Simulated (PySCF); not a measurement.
Several species in one continuum solvent.

Level: CAM-B3LYP/def2-SVPD in PySCF, non-relativistic, each on one gas-phase PBE0-D3(BJ)/def2-SVP geometry that isn't relaxed in the solvent. The solvent is an IEF-PCM continuum (van der Waals radii × 1.2). Only the electrostatic response of the medium enters.

Question: Order them by E(solvent) − E(gas) in acetone (ε = 20.49), most negative first (kcal/mol).
A. `[PH3+:1][BH2-:2][CH:3]1[CH2:4][CH2:5][CH2:6]1` with P1–B2–C3–C4 -70°
B. `[CH3:1][CH2:2][CH2:3][B:4]([CH3:5])[PH2:6]` with C1–C2–C3–B4 -176°, C2–C3–B4–C5 20°, C3–B4–P6–H -138° and -38°
C. `[CH3:1][C:2]([CH3:3])([CH3:4])[BH:5][PH2:6]` with C2–B5–P6–H -48° and -151°

Answer: A (-5.8), B (-1.7), C (-1.4).

```
            SMILES  charge  ΔE (kcal/mol)  polarisation term (kcal/mol)  HOMO shift (eV)  dipole gas (D)  dipole solvent (D)  atoms  lowest singlet, gas (eV)  lowest singlet, solvent (eV)
[PH3+][BH2-]C1CCC1       0           -5.8                          -7.3            -0.02            3.98                5.48     18                      6.91                          7.23
          CCCB(C)P       0           -1.7                          -2.0             0.00            1.23                1.72     18                      5.18                          5.25
        CC(C)(C)BP       0           -1.4                          -1.6            +0.06            0.77                1.11     18                      4.95                          4.92
```

The polarisation term is half the interaction of the solute with the induced surface charges. Singlets are vertical TDDFT energies (frozen core, non-equilibrium response), the lowest in each medium.

Time and hardware: 6 timed runs behind this (TDDFT CAM-B3LYP/def2-SVPD; inputs of 18 atoms) took 70 s to 9 min of wall time each (median 2 min), on one thread of Arm Neoverse N1. The hosts were shared with other jobs.
